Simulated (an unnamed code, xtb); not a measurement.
# Relative energy of two isomers of C5H6BN

Structure X: `B/C(C#N)=C\C=C`, a singlet. Structure Y: `B/C=C/C=C/C#N`, a singlet. Both are isolated molecules in the gas phase, relaxed with B3LYP-D3(BJ)/def2-SVP; the shapes shown needn't be the lowest conformers.

X (Å):

```xyz
13

C    -2.1124    0.2005    1.0087
C    -2.1834   -0.0514    2.4222
C    -1.2775   -0.6061    0.2690
C    -1.0493   -0.5368   -1.1553
C    -0.2067   -1.3811   -1.7817
B    -2.9720    1.3483    0.4278
N    -2.2585   -0.2344    3.5673
H    -2.9443    1.5988   -0.7488
H    -3.6749    1.9970    1.1561
H    -0.7175   -1.3899    0.7948
H    -1.5829    0.2271   -1.7248
H     0.3381   -2.1541   -1.2306
H    -0.0374   -1.3244   -2.8595
```

Y (Å):

```yaml
atoms:
  - { symbol: C, position_ang: [-3.0637, 0.5058, -0.1312] }
  - { symbol: C, position_ang: [-2.0109, -0.3531, -0.0520] }
  - { symbol: C, position_ang: [-0.6364, 0.0497, 0.1524] }
  - { symbol: C, position_ang: [0.3856, -0.8369, 0.2252] }
  - { symbol: C, position_ang: [1.7422, -0.4501, 0.4259] }
  - { symbol: B, position_ang: [-4.5035, 0.0044, -0.3514] }
  - { symbol: N, position_ang: [2.8533, -0.1505, 0.5890] }
  - { symbol: H, position_ang: [-4.7002, -1.1833, -0.4555] }
  - { symbol: H, position_ang: [-5.4330, 0.7693, -0.4217] }
  - { symbol: H, position_ang: [-2.8395, 1.5760, -0.0312] }
  - { symbol: H, position_ang: [-2.1957, -1.4303, -0.1474] }
  - { symbol: H, position_ang: [-0.4279, 1.1200, 0.2505] }
  - { symbol: H, position_ang: [0.1954, -1.9113, 0.1289] }
```

Estimate which is lower in electronic energy at CCSD(T)/def2-SVP + ΔMP2/def2-TZVPP, and by roughly how much.

Too close to call at this level: CCSD(T)/def2-SVP + ΔMP2/def2-TZVPP gives E(Y) − E(X) = −0.61 kJ/mol.

How the difference moves with the method:

```json
{"level": "GFN2-xTB", "geometry": "GFN2-xTB", "E(Y) − E(X) (kJ/mol)": "−2.34", "departure from the last row (kJ/mol)": "−1.73", "job, with rough time for the two": "optimisation"}
{"level": "HF/STO-3G", "geometry": "GFN2-xTB", "E(Y) − E(X) (kJ/mol)": "−2.11", "departure from the last row (kJ/mol)": "−1.51", "job, with rough time for the two": "single point, 0.32 s"}
{"level": "r2SCAN-D4/def2-SVP", "geometry": "GFN2-xTB", "E(Y) − E(X) (kJ/mol)": "−4.54", "departure from the last row (kJ/mol)": "−3.93", "job, with rough time for the two": "single point, 2.3 s"}
{"level": "B3LYP-D3(BJ)/def2-SVP", "geometry": "B3LYP-D3(BJ)/def2-SVP", "E(Y) − E(X) (kJ/mol)": "−3.07", "departure from the last row (kJ/mol)": "−2.47", "job, with rough time for the two": "optimisation, 27 s"}
{"level": "HF/def2-SVP", "geometry": "B3LYP-D3(BJ)/def2-SVP", "E(Y) − E(X) (kJ/mol)": "−1.23", "departure from the last row (kJ/mol)": "−0.62", "job, with rough time for the two": "part of the CCSD(T) run"}
{"level": "MP2/def2-SVP", "geometry": "B3LYP-D3(BJ)/def2-SVP", "E(Y) − E(X) (kJ/mol)": "−3.38", "departure from the last row (kJ/mol)": "−2.77", "job, with rough time for the two": "part of the CCSD(T) run"}
{"level": "CCSD(T)/def2-SVP", "geometry": "B3LYP-D3(BJ)/def2-SVP", "E(Y) − E(X) (kJ/mol)": "−2.37", "departure from the last row (kJ/mol)": "−1.76", "job, with rough time for the two": "single point"}
{"level": "CCSD(T)/def2-SVP + ΔMP2/def2-TZVPP", "geometry": "B3LYP-D3(BJ)/def2-SVP", "E(Y) − E(X) (kJ/mol)": "−0.61", "departure from the last row (kJ/mol)": "", "job, with rough time for the two": "single point, 33 s"}
```

As drawn, both hold the same kinds of bond in the same numbers.

The largest departure from CCSD(T)/def2-SVP + ΔMP2/def2-TZVPP is that of r2SCAN-D4/def2-SVP, 3.93 kJ/mol. A small imaginary or near-zero mode remains, so no thermal terms are given. The last row adds to CCSD(T) the change of the MP2 difference between the two basis sets, here +1.76 kJ/mol.

The correlated steps freeze 7 core orbitals. Codes used: unnamed code, xtb 6.7.1; the last row on 2 threads of Intel(R) Xeon(R) 6975P-C (Granite Rapids) on a shared host.
